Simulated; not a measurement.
Reactions of CH7BFGeN (`N[B]([GeH3])CF`).

Computed with an electronic-structure code on PBE0-D4/def2-TZVP structures; ΔE is electronic, products minus reactants. CBS: MP2 limit from def2 TZ/QZ plus the TZ coupled-cluster correction, frozen cores. This one scheme is used for every species. Functionals use def2-TZVPP. B3LYP here is the variant with VWN-RPA as its local correlation; programs differ in this. Elements past krypton have def2 core potentials. For Br, Ga, Ge, Se, Sn outer-core shells are correlated without core-valence functions, which leaves a few kJ/mol of doubt a bond. Scalar relativity is left out up to krypton. Each species was taken in one conformer, which may not be the lowest.

```tsv
reaction	r2SCAN-D4 (eV)	PBE0-D4 (eV)	B3LYP-D4 (eV)	MP2/CBS(def2) (eV)
`N[B]([GeH3])CF` + `C=CBr` → `[GeH3]/[CH]=C\Br` + `NBCF`	-0.05	-0.02	-0.06	-0.14
`N[B]([GeH3])CF` + `C[Si](F)(F)Cl` → `C[Si](F)(F)[GeH3]` + `NB(Cl)CF`	0.15	0.12	0.13	0.21
`N[B]([GeH3])CF` + `[SiH3][SnH3]` → `N[B]([SiH3])[GeH3]` + `F[CH2][SnH3]`	0.78	0.79	0.76	0.77
`N[B]([GeH3])CF` + `[CH3][GaH2]` → `N[BH][GeH3]` + `[CH3][GaH][CH2]F`	0.21	0.22	0.19	0.15
`N[B]([GeH3])CF` + H₂Se → `[GeH3][SeH]` + `NBCF`	-0.76	-0.74	-0.77	-0.79
`N[B]([GeH3])CF` + `C#CO` → `C#COCF` + `N[BH][GeH3]`	0.50	0.53	0.51	0.55
`N[B]([GeH3])CF` + `OO` → `[OH][GeH3]` + `NB(O)CF`	-4.91	-4.82	-4.88	-5.24
`N[B]([GeH3])CF` + `[Cl][AlH][Cl]` → `[Cl][Al]([Cl])[GeH3]` + `NBCF`	-0.55	-0.56	-0.55	-0.51
`N[B]([GeH3])CF` + `BS` → `B[S][GeH3]` + `NBCF`	-0.59	-0.57	-0.60	-0.64
`N[B]([GeH3])CF` + `N[SiH](O)F` → `O[SiH](F)[NH][GeH3]` + `NBCF`	-0.21	-0.18	-0.26	-0.28
```

Q: Give the CCSD(T)/CBS values in the same order. (Estimate.)

A: Computed: -0.08, 0.20, 0.74, 0.16, -0.73, 0.53, -5.00, -0.51, -0.57, -0.24 eV.

Largest T1 diagnostic: 0.015, for `BS`.

Wall times of runs on species here (3 to 12 atoms): PBE0-D4/def2-TZVPP single point (26 runs), 0.4 to 6 s each on 2 to 4 threads; PBE0-D4/def2-TZVP vibrational analysis (20 runs), 4 s to 2.9 min each on 2 to 4 threads, plus one NVIDIA H100 GPU for one of the runs. They ran on various AMD EPYC, Arm Neoverse and Intel Xeon processors (where recorded). Some hosts and some GPUs were shared with other jobs. The program was a development build.
